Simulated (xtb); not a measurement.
xtb input:

```bash
xtb mol.xyz --gfn 2 --sp --chrg 1 --uhf 2
```
mol.xyz:
```
5

S     -0.81280242    -0.12519103     0.56065771
S      0.89726807     0.12289137    -0.59284163
H     -1.70325745    -0.52859580    -0.37989177
H      1.63475489    -0.58119172     0.29133482
H     -1.28294775     1.14658208     0.60349966
```

Task: What final total energy does it print?

Result: -7.40441 Eh (GFN2-xTB).
